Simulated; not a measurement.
Start from `CO[SiH](F)Cl` and change one atom or group to get `CO[Si](N)(F)Cl`.

PBE0-D4/def2-TZVP geometries, multiplicity 1. Each molecule was computed in one conformer, which needn't be the lowest.

| property | `CO[SiH](F)Cl` |
| --- | --- |
| HOMO–LUMO gap (ωB97M-V/def2-TZVPP) / eV | 14.13 |
| LUMO energy (PBE0/def2-TZVPP) / eV | 1.04 |
| HOMO energy (PBE/def2-TZVPP) / eV | -7.44 |
| HOMO–LUMO gap (PBE0/def2-TZVPP) / eV | 10.08 |
| size of the dipole moment (ωB97M-V/def2-TZVPP) / D | 1.51 |
| zero-point energy (PBE0-D4/def2-TZVP) / kJ/mol | 148.7 |

**Question.** Give the same properties after the change, and the shifts. (An estimate is asked.)

**Answer.** The program gave:
| property | `CO[Si](N)(F)Cl` | shift |
| --- | --- | --- |
| HOMO–LUMO gap (ωB97M-V/def2-TZVPP) / eV | 12.80 | -1.33 |
| LUMO energy (PBE0/def2-TZVPP) / eV | 0.78 | -0.26 |
| HOMO energy (PBE/def2-TZVPP) / eV | -6.60 | 0.84 |
| HOMO–LUMO gap (PBE0/def2-TZVPP) / eV | 8.92 | -1.16 |
| size of the dipole moment (ωB97M-V/def2-TZVPP) / D | 1.57 | 0.06 |
| zero-point energy (PBE0-D4/def2-TZVP) / kJ/mol | 194.2 | 45.5 |

With PBE0 the HOMO rises by 0.90 eV and the LUMO falls by 0.26 eV, so the gap narrows by about 1.16 eV. PBE moves the HOMO by 0.84 eV and ωB97M-V by 0.87 eV. The zero-point energy changes by 45.5 kJ/mol with +6 modes. Dipoles are sizes alone; their direction can turn.

Positive LUMOs are unbound, so they and the gaps depend on the basis.

Wall-clock times of runs on species here (9 to 11 atoms): PBE0-D4/def2-TZVPP single point (2 runs), 1.3 to 3.4 s each; B97M-V/def2-TZVPP single point (2 runs), 3.4 to 10 s each; PBE0-D4/def2-TZVP relaxation (2 runs), 12 to 45 s each; PBE0-D4/def2-TZVP vibrational analysis (2 runs), 58 s to 2.9 min each. They ran on 4 threads of Arm Neoverse V2 or Intel Xeon 6975P-C. The hosts were shared with other jobs. The program was a development build.
